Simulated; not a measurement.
Correlation energies of CH$_{8}$AlBSiZn (`B[CH2][Zn][AlH][SiH3]`) by basis set

```xyz
13

B     0.6819    2.9804    0.9693
C    -0.7493    2.5914    0.7892
Zn   -0.2740    0.8923   -0.2183
Al    0.0615   -1.2613   -1.4464
Si    0.0250   -3.4756   -0.3665
H     1.3189    2.5740    1.9060
H     1.2588    3.6189    0.1281
H    -1.3768    3.1061    0.0571
H    -1.3243    2.1865    1.6260
H     0.3160   -1.2757   -3.0223
H    -0.2472   -3.4164    1.0982
H    -1.0232   -4.3471   -0.9756
H     1.3326   -4.1737   -0.5449
```

The species carries charge 0 and has multiplicity 1. For Zn the d shell is correlated and the shells below it are frozen. Scalar relativity is left out up to krypton. The geometry is a stationary point of PBE0-D4/def2-TZVP. It is one conformer, not always the lowest. Frozen core, restricted reference.

| basis | HF (Eh) | MP2 corr. |
| --- | --- | --- |
| def2-SVP | -2375.37257 | -0.69812 |
| def2-TZVPP | -2375.87244 | -0.99284 |
| def2-QZVPP | -2375.93211 | -1.06095 |

Task: Estimate the CCSD correlation energy and the (T) correction in each basis where they were run (hartree).

Result: 
```tsv
basis	CCSD corr.	(T)
def2-SVP	-0.74555	-0.02238
def2-TZVPP	-1.01059	-0.03571
```

Wall-clock times of runs on this molecule (13 atoms): PBE0-D4/def2-TZVPP single point, 2.4 s; PBE0-D4/def2-TZVP vibrational analysis, 73 s. They ran on one NVIDIA H100 GPU, with 2 threads of AMD EPYC 7R13. The hosts and some GPUs were shared, and the program was a development build.
